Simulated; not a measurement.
Ideal-gas functions of C$_{2}$H$_{2}$ClFSn (`C#[C][SnH]([F])[Cl]`) at 298.15 K and 1 bar, from a frequency run at PBE0-D4/def2-TZVP.

Molar mass 199.2 g/mol, point group C1 (symmetry number 1), electronic degeneracy 1, moments of inertia 172.258, 289.931, 393.663 u Å². Harmonic wavenumbers (cm⁻¹, unscaled): 82, 112, 147, 250, 258, 389, 472, 566, 574, 639, 737, 742, 2015, 2158, 3461.

Use S(trans) = R[1.5 ln M + 2.5 ln T − 1.1517]; rotational temperatures θ = 24.2544 K / I; S(rot) = R[ln(√π/σ · √(T³/θAθBθC)) + 1.5]; for each mode x = 1.438777 ν̃/T, S = R[x/(eˣ − 1) − ln(1 − e⁻ˣ)] and H = RT x/(eˣ − 1); 1 cm⁻¹ = 0.0119627 kJ/mol; R = 8.31446 J/(mol·K).

Q: By hand: the entropy, in J/(mol·K).

A: Translation 174.9. Rotation: θ = 0.1408, 0.0837, 0.0616 K, giving 118.3. Vibration, mode by mode: 16.08, 13.53, 11.34, 7.24, 7.01, 4.20, 3.06, 2.14, 2.08, 1.62, 1.11, 1.09, 0.01, 0.00, 0.00, in all 70.5. Electronic 0.0. Sum 363.7 J/(mol·K).

Q: By hand: H − E and G − E in kJ/mol, counted from the electronic energy.

A: Zero-point energy ½ × 12602 × 0.0119627 = 75.4; thermal vibration 11.4; translation, rotation and pV give 4 RT = 9.9. H − E = 96.7 kJ/mol, and G − E = 96.7 − 298.15 × 363.7/1000 = -11.7 kJ/mol.

Vibration gives 19 % of the entropy, 40.9 J/(mol·K) of it from the modes under 150 cm⁻¹: soft modes count most, and the harmonic formula is weakest for them. The sum counts one conformer and one mirror image; others add a mixing term.

Wall-clock times of runs on this molecule (7 atoms): PBE0-D4/def2-TZVP relaxation, 21 s; PBE0-D4/def2-TZVP vibrational analysis, 89 s. They ran on 4 threads of Intel Xeon Platinum 8259CL. The hosts were shared with other jobs. The program was a development build.
